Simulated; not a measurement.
Reaction (atomization): `OB(Cl)CF` → B• + C• + Cl• + F• + 3 H• + O•

Program: an electronic-structure code. Geometries: PBE0-D4/def2-TZVP. ΔE: electronic, gas phase. CCSD(T)/CBS is the MP2 limit (def2-TZVPP, def2-QZVPP) plus CCSD(T) − MP2 in def2-TZVPP, frozen cores. This one scheme is used for every species, atoms too. DFT in def2-TZVPP. B3LYP here is the variant with VWN-RPA as its local correlation; programs differ in this. HSE06 is defined as in plane-wave codes. Open shells (•) are unrestricted, without spin–orbit coupling. Spin–orbit coupling would lower the free atoms: a little for B, C, Cl, F, O. Each species was taken in one conformer, which may not be the lowest.

`OB(Cl)CF`:

```xyz
8

O     0.356    1.114    1.280
B    -0.418    0.522    0.348
Cl   -2.070    1.076    0.200
C     0.141   -0.631   -0.577
F    -0.774   -1.127   -1.480
H     1.256    0.777    1.324
H     0.497   -1.465    0.043
H     1.012   -0.266   -1.140
```

```json
{"level": "BLYP-D4", "ΔE (kcal/mol)": "757.0", "difference from CCSD(T)/CBS": "1.6"}
{"level": "B97M-V", "ΔE (kcal/mol)": "760.9", "difference from CCSD(T)/CBS": "5.5"}
{"level": "PBE0-D4", "ΔE (kcal/mol)": "760.8", "difference from CCSD(T)/CBS": "5.4"}
{"level": "B3LYP-D4", "ΔE (kcal/mol)": "754.5", "difference from CCSD(T)/CBS": "-0.9"}
{"level": "r2SCAN0-D4", "ΔE (kcal/mol)": "746.7", "difference from CCSD(T)/CBS": "-8.7"}
{"level": "HSE06-D4", "ΔE (kcal/mol)": "761.6", "difference from CCSD(T)/CBS": "6.2"}
{"level": "BHLYP-D4", "ΔE (kcal/mol)": "727.1", "difference from CCSD(T)/CBS": "-28.3"}
{"level": "PBE-QIDH", "ΔE (kcal/mol)": "754.5", "difference from CCSD(T)/CBS": "-0.9"}
{"level": "PBE", "ΔE (kcal/mol)": "776.6", "difference from CCSD(T)/CBS": "21.2"}
{"level": "BLYP", "ΔE (kcal/mol)": "749.4", "difference from CCSD(T)/CBS": "-6.0"}
{"level": "B3LYP", "ΔE (kcal/mol)": "749.0", "difference from CCSD(T)/CBS": "-6.4"}
{"level": "BHLYP", "ΔE (kcal/mol)": "723.1", "difference from CCSD(T)/CBS": "-32.3"}
{"level": "SCS-MP2/def2-TZVPP", "ΔE (kcal/mol)": "747.8", "difference from CCSD(T)/CBS": "-7.6"}
{"level": "SCS-MP2/def2-QZVPP", "ΔE (kcal/mol)": "760.4", "difference from CCSD(T)/CBS": "5.0"}
{"level": "MP2/CBS(def2)", "ΔE (kcal/mol)": "780.9", "difference from CCSD(T)/CBS": "25.5"}
{"level": "CCSD/CBS(def2)", "ΔE (kcal/mol)": "742.5", "difference from CCSD(T)/CBS": "-12.9"}
{"level": "CCSD(T)/CBS", "ΔE (kcal/mol)": "755.4", "difference from CCSD(T)/CBS": "0"}
```

Problem. What do rigid-rotor, harmonic-oscillator terms from PBE0-D4/def2-TZVP frequencies (298.15 K, 1 bar) make of the CCSD(T)/CBS value? (Best estimate.)

Solution. Computed: ΔZPE = -31.6 kcal/mol, ΔH = +731.4 kcal/mol, ΔS = 822 J/(mol·K), ΔG = +672.9 kcal/mol. Open shells count their whole term as degenerate.

Largest T1 diagnostic among the species: 0.014.

In def2-TZVPP, CCSD(T) changes the Hartree–Fock value by +182.8 kcal/mol (the triples alone add +12.9 kcal/mol) and MP2 changes it by +208.3 kcal/mol; breaking electron pairs costs correlation energy, which Hartree–Fock lacks. From r2SCAN to r2SCAN0 (25 % exact exchange), in def2-TZVPP and without D4, ΔE moves by −16.6 kcal/mol: exact exchange takes away binding that semilocal exchange gives to molecules. At CCSD(T), def2-SVP lies −36.2 kcal/mol from the extrapolated value and def2-TZVPP −19.7 kcal/mol: correlation converges slowly with the basis, and small sets miss more of it in the bonded molecule than in its fragments.

For atomizations the MP2-based limit and the directly extrapolated one differ by several kJ/mol either way, and by 10 to 25 for some Ge, Se and Sn compounds, so smaller differences from it don't rank the levels.

Wall-clock times of runs on species here (8 atoms): BLYP-D4/def2-TZVPP single point, 2.2 s; BHLYP-D4/def2-TZVPP single point, 3.2 s; B3LYP-D4/def2-TZVPP single point, 4.6 s; B97M-V/def2-TZVPP single point, 10 s; PBE0-D4/def2-TZVP relaxation, 34 s; PBE0-D4/def2-TZVP vibrational analysis, 2 min. They ran on 2 threads of Arm Neoverse V2. The hosts were shared, so the times are rough. The program was a development build.
